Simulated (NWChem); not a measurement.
System: C3H3FO; SMILES FC1=CCO1

The following NWChem deck was run.

```
start job
memory heap 200 mb stack 900 mb global 1100 mb
geometry units angstroms noautosym nocenter noautoz
  F     -0.061415    -1.762917     0.000000
  C      0.088968    -0.457301     0.000000
  C      1.079429     0.439122     0.000000
  C     -0.035253     1.464966     0.000000
  O     -1.017618     0.339084     0.000000
  H      2.155469     0.448407     0.000000
  H     -0.177493     2.062610    -0.903676
  H     -0.177493     2.062610     0.903676
end
basis spherical
  * library pcsseg-1
end
dft
  xc bhlyp
  iterations 150
end
property
  shielding 7 1 2 3 4 5 6 7
end
task dft property
```

NWChem printed, in part:

```
             Northwest Computational Chemistry Package (NWChem) 7.3.0
             --------------------------------------------------------

                             Geometry "geometry" -> ""
                             -------------------------

 Output coordinates in angstroms (scale by  1.889725989 to convert to a.u.)

  No.       Tag          Charge          X              Y              Z
 ---- ---------------- ---------- -------------- -------------- --------------
    1 F                    9.0000    -0.06141500    -1.76291700     0.00000000
    2 C                    6.0000     0.08896800    -0.45730100     0.00000000
    3 C                    6.0000     1.07942900     0.43912200     0.00000000
    4 C                    6.0000    -0.03525300     1.46496600     0.00000000
    5 O                    8.0000    -1.01761800     0.33908400     0.00000000
    6 H                    1.0000     2.15546900     0.44840700     0.00000000
    7 H                    1.0000    -0.17749300     2.06261000    -0.90367600
    8 H                    1.0000    -0.17749300     2.06261000     0.90367600

 Effective nuclear repulsion energy (a.u.)     169.6654122428

                              NWChem Property Module
                              ----------------------

  itol2e modified to match energy
  convergence criterion.

                                 NWChem DFT Module
                                 -----------------

 Summary of "ao basis" -> "ao basis" (spherical)
 ------------------------------------------------------------------------------
       Tag                 Description            Shells   Functions and Types
 ---------------- ------------------------------  ------  ---------------------
 F                          pcsseg-1                 7       17   3s3p1d
 C                          pcsseg-1                 7       17   3s3p1d
 O                          pcsseg-1                 7       17   3s3p1d
 H                          pcsseg-1                 3        5   2s1p

  itol2e modified to match energy
  convergence criterion.

            General Information
            -------------------
          SCF calculation type: DFT
          Wavefunction type:  closed shell.
          No. of atoms     :     8
          No. of electrons :    38
           Alpha electrons :    19
            Beta electrons :    19
          Charge           :     0
          Spin multiplicity:     1
          Use of symmetry is: off; symmetry adaption is: off
          Maximum number of iterations: 150
          AO basis - number of functions:   100
                     number of shells:    44
          Convergence on energy requested:  1.00D-07
          Convergence on density requested:  1.00D-05
          Convergence on gradient requested:  5.00D-04

              XC Information
              --------------
                        BHLYP Method XC Functional
                     Hartree-Fock (Exact) Exchange  0.500
                        Slater Exchange Functional  0.500 local
                    Becke 1988 Exchange Functional  0.500 non-local
              Lee-Yang-Parr Correlation Functional  1.000

             Grid Information
             ----------------
          Grid used for XC integration:  fine
          Radial quadrature: Mura-Knowles
          Angular quadrature: Lebedev.
          Tag              B.-S. Rad. Rad. Pts. Rad. Cut. Ang. Pts.
          ---              ---------- --------- --------- ---------
          F                   0.50       70          11.0       590
          C                   0.70       70           9.0       590
          O                   0.60       70          10.0       590
          H                   0.35       60          10.0       590
          Grid pruning is: on
          Number of quadrature shells:   530
          Spatial weights used:  Erf1

      Superposition of Atomic Density Guess
      -------------------------------------

 Sum of atomic energies:        -288.56895389

      Non-variational initial energy
      ------------------------------

 Total energy =    -291.165601
 1-e energy   =    -731.654495
 2-e energy   =     270.823481
 HOMO         =      -0.250399
 LUMO         =       0.093756

   convergence    iter        energy       DeltaE   RMS-Dens  Diis-err
 ---------------- ----- ----------------- --------- --------- ---------
 d= 0,ls=0.0,diis     1   -290.8308387781 -4.60D+02  6.82D-03  8.83D-01
 d= 0,ls=0.0,diis     2   -290.8636113554 -3.28D-02  3.49D-03  6.98D-01
 d= 0,ls=0.0,diis     3   -290.9263034105 -6.27D-02  6.26D-04  1.96D-02
 d= 0,ls=0.0,diis     4   -290.9280195971 -1.72D-03  2.21D-04  1.33D-03
 d= 0,ls=0.0,diis     5   -290.9281346850 -1.15D-04  8.30D-05  2.01D-04
  Resetting Diis
 d= 0,ls=0.0,diis     6   -290.9281540161 -1.93D-05  2.61D-05  1.79D-05
 d= 0,ls=0.0,diis     7   -290.9281561411 -2.12D-06  1.26D-05  1.72D-06
 d= 0,ls=0.0,diis     8   -290.9281561823 -4.13D-08  6.78D-06  1.76D-06

         Total DFT energy =     -290.928156182302
      One electron energy =     -734.234674118031
           Coulomb energy =      309.920233021443
    Exchange-Corr. energy =      -36.279127328520
 Nuclear repulsion energy =      169.665412242806

 Numeric. integr. density =       37.999999525138

                       DFT Final Molecular Orbital Analysis
                       ------------------------------------

 Vector   17  Occ=2.000000D+00  E=-4.419429D-01
              MO Center= -5.2D-02,  6.2D-01,  4.9D-10, r^2= 2.2D+00
   Bfn.  Coefficient  Atom+Function         Bfn.  Coefficient  Atom+Function
  ----- ------------  ---------------      ----- ------------  ---------------
    75      0.311153  5 O  px                78      0.294941  5 O  px
    58     -0.245387  4 C  px                86      0.215618  6 H  s
    41      0.206547  3 C  px                72      0.162729  5 O  px
    42     -0.142188  3 C  py                55     -0.114786  4 C  px
    61     -0.114913  4 C  px                71     -0.115312  5 O  s

 Vector   18  Occ=2.000000D+00  E=-4.187748D-01
              MO Center= -5.2D-01,  6.7D-01, -2.3D-10, r^2= 2.1D+00
   Bfn.  Coefficient  Atom+Function         Bfn.  Coefficient  Atom+Function
  ----- ------------  ---------------      ----- ------------  ---------------
    77      0.354681  5 O  pz                80      0.342753  5 O  pz
    91      0.236570  7 H  s                 96     -0.236570  8 H  s
    60     -0.195400  4 C  pz                74      0.183848  5 O  pz
    26      0.154128  2 C  pz                12     -0.145931  1 F  pz
     9     -0.140146  1 F  pz                63     -0.117745  4 C  pz

 Vector   19  Occ=2.000000D+00  E=-2.963628D-01
              MO Center=  4.4D-01,  1.8D-01, -4.8D-11, r^2= 2.0D+00
   Bfn.  Coefficient  Atom+Function         Bfn.  Coefficient  Atom+Function
  ----- ------------  ---------------      ----- ------------  ---------------
    46      0.365369  3 C  pz                43      0.345722  3 C  pz
    80     -0.261945  5 O  pz                26      0.251599  2 C  pz
    77     -0.229213  5 O  pz                40      0.160094  3 C  pz
    29      0.151591  2 C  pz                12     -0.133086  1 F  pz
    74     -0.120796  5 O  pz                 9     -0.116380  1 F  pz

 Vector   20  Occ=0.000000D+00  E= 7.451866D-02
              MO Center=  3.7D-01,  6.2D-02,  1.6D-10, r^2= 2.6D+00
   Bfn.  Coefficient  Atom+Function         Bfn.  Coefficient  Atom+Function
  ----- ------------  ---------------      ----- ------------  ---------------
    29      0.716593  2 C  pz                46     -0.655124  3 C  pz
    26      0.425347  2 C  pz                92     -0.367815  7 H  s
    97      0.367815  8 H  s                 43     -0.254862  3 C  pz
    80     -0.241568  5 O  pz                12     -0.217474  1 F  pz
    23      0.191829  2 C  pz                63     -0.167329  4 C  pz

 Vector   21  Occ=0.000000D+00  E= 8.974319D-02
              MO Center=  1.2D-01,  2.0D+00, -2.4D-10, r^2= 5.1D+00
   Bfn.  Coefficient  Atom+Function         Bfn.  Coefficient  Atom+Function
  ----- ------------  ---------------      ----- ------------  ---------------
    54      1.865290  4 C  s                 92     -1.191156  7 H  s
    97     -1.191156  8 H  s                 87     -0.728130  6 H  s
    62      0.467475  4 C  py                44      0.454814  3 C  px
    37      0.316808  3 C  s                 45     -0.166883  3 C  py
    53      0.143904  4 C  s                 79     -0.131668  5 O  py

 Vector   22  Occ=0.000000D+00  E= 1.148584D-01
              MO Center=  2.2D+00,  5.7D-01, -3.4D-10, r^2= 4.4D+00
   Bfn.  Coefficient  Atom+Function         Bfn.  Coefficient  Atom+Function
  ----- ------------  ---------------      ----- ------------  ---------------
    87      2.293567  6 H  s                 44     -1.358451  3 C  px
    37     -0.924181  3 C  s                 20     -0.667532  2 C  s
    92     -0.409948  7 H  s                 97     -0.409948  8 H  s
    28     -0.373581  2 C  py                62      0.343054  4 C  py
    45     -0.276454  3 C  py                54      0.276923  4 C  s

     Multipole analysis of the density
     ---------------------------------

     L   x y z        total         alpha         beta         nuclear
     -   - - -        -----         -----         ----         -------
     0   0 0 0     -0.000000    -19.000000    -19.000000     38.000000

[...]

          -----------------------------------------
          Chemical Shielding Tensors (GIAO, in ppm)
          -----------------------------------------

                                NWChem CPHF Module
                                ------------------

  scftype          =     RHF
  nclosed          =       19
  nopen            =        0
  variables        =     1539
  # of vectors     =        3
  tolerance        = 0.10D-03
  level shift      = 0.00D+00
  max iterations   =       50
  max subspace     =       30

 SCF residual:    4.1540468269245912E-004

Iterative solution of linear equations
  No. of variables     1539
  No. of equations        3
  Maximum subspace       30
        Iterations       50
       Convergence  1.0D-04

   iter   nsub   residual    time
   ----  ------  --------  ---------
     1      3    8.09D-01      25.3
     2      6    5.98D-02      27.9
     3      9    1.17D-02      30.3
     4     12    1.12D-03      32.8
     5     15    1.61D-04      35.3
     6     18    1.42D-05      37.8

      Atom:    1  F
        Diamagnetic
    465.6638      1.5940     -0.0000
      1.5940    492.1946     -0.0000
     -0.0000     -0.0000    466.0050

        Paramagnetic
   -313.3831     18.1093      0.0000
     18.1093   -152.2012      0.0000
      0.0000      0.0000   -214.6842

        Total Shielding Tensor
    152.2807     19.7033      0.0000
     19.7033    339.9934      0.0000
      0.0000      0.0000    251.3208

           isotropic =     247.8650
          anisotropy =     141.2615

          Principal Components and Axis System
                 1           2           3
              342.0393    251.3208    150.2348

      1         0.1033      0.0000      0.9947
      2         0.9947     -0.0000     -0.1033
      3         0.0000      1.0000     -0.0000

      Atom:    2  C
        Diamagnetic
    253.9783      0.2630      0.0000
      0.2630    263.1928      0.0000
      0.0000      0.0000    224.5013

        Paramagnetic
   -243.2903     62.6754      0.0000
     62.6754   -283.0732     -0.0000
      0.0000     -0.0000   -156.8354

        Total Shielding Tensor
     10.6880     62.9384      0.0000
     62.9384    -19.8804     -0.0000
      0.0000     -0.0000     67.6659

           isotropic =      19.4911
          anisotropy =    -133.2826

          Principal Components and Axis System
                 1           2           3
              -69.3639     67.6659     60.1714

      1        -0.6181      0.0000      0.7861
      2         0.7861     -0.0000      0.6181
      3         0.0000      1.0000     -0.0000

      Atom:    3  C
        Diamagnetic
    261.3296      0.4195     -0.0000
      0.4195    263.8601      0.0000
     -0.0000      0.0000    235.0843

        Paramagnetic
   -165.4043     33.8565      0.0000
     33.8565   -173.9411      0.0000
      0.0000      0.0000    -95.0112

        Total Shielding Tensor
     95.9253     34.2760      0.0000
     34.2760     89.9190      0.0000
      0.0000      0.0000    140.0731

           isotropic =     108.6391
          anisotropy =      47.1509

          Principal Components and Axis System
                 1           2           3
              140.0731    127.3295     58.5148

      1         0.0000      0.7373     -0.6755
      2         0.0000      0.6755      0.7373
      3         1.0000     -0.0000      0.0000

      Atom:    4  C
        Diamagnetic
    248.7249      1.2403      0.0000
      1.2403    250.5506     -0.0000
      0.0000     -0.0000    235.7061

        Paramagnetic
   -122.9043     30.4801      0.0000
     30.4801   -139.1309     -0.0000
      0.0000     -0.0000   -126.8257

        Total Shielding Tensor
    125.8206     31.7204      0.0000
     31.7204    111.4197     -0.0000
      0.0000     -0.0000    108.8803

           isotropic =     115.3736
          anisotropy =      53.6609

          Principal Components and Axis System
                 1           2           3
              151.1475    108.8803     86.0928

      1         0.7815      0.0000     -0.6240
      2         0.6240     -0.0000      0.7815
      3        -0.0000      1.0000      0.0000

      Atom:    5  O
        Diamagnetic
    396.4748     -3.6312      0.0000
     -3.6312    407.4700      0.0000
      0.0000      0.0000    375.1837

        Paramagnetic
   -230.7459    -13.4025     -0.0000
    -13.4025   -300.8941      0.0000
     -0.0000      0.0000   -176.9382

        Total Shielding Tensor
    165.7289    -17.0338     -0.0000
    -17.0338    106.5759      0.0000
     -0.0000      0.0000    198.2455

           isotropic =     156.8501
          anisotropy =      62.0931

          Principal Components and Axis System
                 1           2           3
              198.2455    170.2834    102.0215

      1        -0.0000      0.9661      0.2583
      2         0.0000     -0.2583      0.9661
      3         1.0000      0.0000     -0.0000

      Atom:    6  H
        Diamagnetic
     41.6599      0.6037      0.0000
      0.6037     26.1488      0.0000
      0.0000      0.0000     22.8958

        Paramagnetic
    -10.5232      0.8108      0.0000
      0.8108     -1.1219     -0.0000
      0.0000     -0.0000      2.1022

        Total Shielding Tensor
     31.1367      1.4145      0.0000
      1.4145     25.0269      0.0000
      0.0000      0.0000     24.9980

           isotropic =      27.0539
          anisotropy =       6.5917

          Principal Components and Axis System
                 1           2           3
               31.4483     24.9980     24.7153

      1         0.9766     -0.0000     -0.2151
      2         0.2151     -0.0000      0.9766
      3         0.0000      1.0000      0.0000

      Atom:    7  H
        Diamagnetic
     22.9328     -1.2608      1.5689
     -1.2608     31.1755     -8.6253
      1.5689     -8.6253     30.2454

        Paramagnetic
      1.8793      1.3960     -1.1953
      1.3960     -2.4876      5.4657
     -1.1953      5.4657     -2.7641

        Total Shielding Tensor
     24.8121      0.1352      0.3736
      0.1352     28.6879     -3.1596
      0.3736     -3.1596     27.4813

           isotropic =      26.9938
          anisotropy =       6.4654

          Principal Components and Axis System
                 1           2           3
               31.3040     25.2138     24.4636

      1        -0.0207      0.6788      0.7340
      2         0.7696      0.4794     -0.4217
      3        -0.6381      0.5562     -0.5323
```

Level: BHandHLYP/pcSseg-1, GIAO. All runs use the structure optimised with B3LYP/6-31G* (spherical d). The printed shielding anisotropy is the first printed principal value minus the mean of the other two.
